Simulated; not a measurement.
# Relative stability

Two relaxed structures of C₂H₃AlB, doublet (PBE0-D4/def2-TZVP; forces vanish, vibrations not checked).

A:

Al1  (-1.077, 0.945, -0.317)
C2  (0.228, -0.267, 0.412)
C3  (1.294, -1.103, 0.213)
B4  (0.829, -0.985, 1.573)
H5  (-0.735, 2.489, -0.364)
H6  (-2.476, 0.366, -0.775)
H7  (1.876, -1.415, -0.644)
(Å)

B:

```json
{"atom": "Al1", "x (Å)": "-0.9746", "y (Å)": "0.9743", "z (Å)": "-1.0442"}
{"atom": "C2", "x (Å)": "0.3416", "y (Å)": "-0.3999", "z (Å)": "1.8651"}
{"atom": "C3", "x (Å)": "1.0910", "y (Å)": "-1.0262", "z (Å)": "0.9978"}
{"atom": "B4", "x (Å)": "0.1065", "y (Å)": "-0.0948", "z (Å)": "0.3812"}
{"atom": "H5", "x (Å)": "-0.4758", "y (Å)": "2.4067", "z (Å)": "-1.5132"}
{"atom": "H6", "x (Å)": "-2.3190", "y (Å)": "0.3750", "z (Å)": "-1.6389"}
{"atom": "H7", "x (Å)": "0.0378", "y (Å)": "-0.1871", "z (Å)": "2.8792"}
```

Computed with an electronic-structure code (basis: def2-TZVPP); correlated methods freeze the cores; orbitals are unrestricted. B3LYP uses VWN-RPA correlation.

Question: Which structure is lower at CCSD(T), and by how much? (Judge from chemistry; the value comes from the calculation.)

Answer: By the calculation: A, by 4.25 kcal/mol (electronic energy, against the other). By their contacts, A is C₂H₃AlB ([AlH2][C]1[B][CH]1) and B is C₂H₃AlB ([AlH2][B]1[C][CH]1).

All methods give the same order:

| method | E(B) − E(A) (kcal/mol) |
| --- | --- |
| PBE-D4 | 3.63 |
| r2SCAN-D4 | 5.89 |
| PBE0-D4 | 5.19 |
| B3LYP-D4 | 4.54 |
| wB97M-V | 4.65 |
| HF | 8.96 |
| MP2 | 7.88 |
| CCSD | 4.97 |
| CCSD(T) | 4.25 |

The T1 diagnostic stays at or below 0.021. ⟨S²⟩ of the unrestricted Hartree–Fock references: 0.76 to 0.78 (a pure state has 0.75).

Labels in which every atom is bracketed show which atoms are joined, not bond orders.

For scale, one of the runs: CCSD(T)/def2-TZVPP, 177 basis functions, launched by `dft run in.yaml --threads 2 --pin off --events-out ev --progress --plain --max-ram 4352MiB`. The run took 89 s on 2 CPU threads of an Arm Neoverse V1 (shared host), with 3.8 GiB of host memory at its peak.
